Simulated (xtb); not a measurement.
xtb input:

```bash
xtb mol.xyz --gfn 2 --sp --chrg 1 --uhf 0
```
mol.xyz:
```
4

Ta     0.12825472    -0.15503597     0.18221722
O     -0.45903064    -1.45647767    -0.77966176
O      0.25772015     1.46155610    -0.85116494
O     -0.96901379     1.40962477    -0.03190546
```

What final total energy does it print?

-13.45595 Eh (GFN2-xTB).

This state (charge 1, singlet) is run at the relaxed geometry of the species with charge 0 and multiplicity 2.
